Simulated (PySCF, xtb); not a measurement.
Al(H)2(Me)(NH3) (CH₈AlN), SMILES N.[CH3][AlH2] (of its parts, which are bonded in the computed structure), neutral, multiplicity 1.

GFN2-xTB (xtb 6.7.1) at its own geometry gives an orbital gap of 5.94 eV and a dipole moment of 5.34 D.

Geometry: TPSSh-D3(BJ)/def2-SVP.

Question: What does M06-2X/def2-TZVPD in PySCF give? (An estimate is asked for; the answer gives what the named calculation found.)

Answer: gap 7.89 eV (levels -8.28 and -0.40 eV), dipole 5.18 D.
